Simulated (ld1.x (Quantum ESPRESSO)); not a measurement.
**tellurium (Te): PAW pseudisation with PBE, scalar-relativistic reference atom.**

tellurium, PAW, made with ld1.x (Quantum ESPRESSO) 7.5 (PBE, scalar-relativistic). Core [Kr] 4d10, reference 5s2 5p4. Waves: 5s (bound): rcut 1.75, rcutus 2.05 bohr; 5s channel at -0.7 Ry: rcut 1.75, rcutus 2.05 bohr; 5p (bound): rcut 1.65, rcutus 2.10 bohr; 5p channel at 3.4 Ry: rcut 1.65, rcutus 2.10 bohr. Local part: all-electron potential smoothed inside 1.55 bohr (lloc = -1). Core correction: Bessel-smoothed model core inside 2.05 bohr. Augmentation charge: PSQ, inside the norm-conserving radii.

All-electron outer shells of the reference configuration (PBE, scalar-relativistic, ld1.x):

```csv
shell,level (eV),outermost node (bohr),outermost maximum (bohr)
4p,-114.41,0.38,0.74
4d,-41.65,0.36,0.81
5s,-15.11,0.91,1.80
5p,-5.95,1.00,2.17
```

Results:

| Quantity | Value |
| --- | --- |
| Cutoffs needed | 6 Ry and 12 Ry (the cutoffs (Ry, on a coarse ladder) from which the occupation-weighted sum of valence levels, in a spherical-Bessel basis at the reference potential, stays within 10 and 1 mRy of its value at 400 Ry) |
| Ghost test | ghost states, extra bound levels that the all-electron valence spectrum of the same l lacks: s at -45.1 eV, d at -7.9 eV; a true bound ghost makes a file unfit for plane-wave use (spherical-Bessel basis up to 400 Ry, 20 bohr box) |
| Configuration tests | test run stopped at test 4 of 7 (negative rho) |
| Lowest eigenvalue of the overlap operator | 0.28 (s channel) |
| Density cutoff estimated by the generator | 99 Ry |

Generation and tests took about 1.4 s on one core of a shared server CPU.
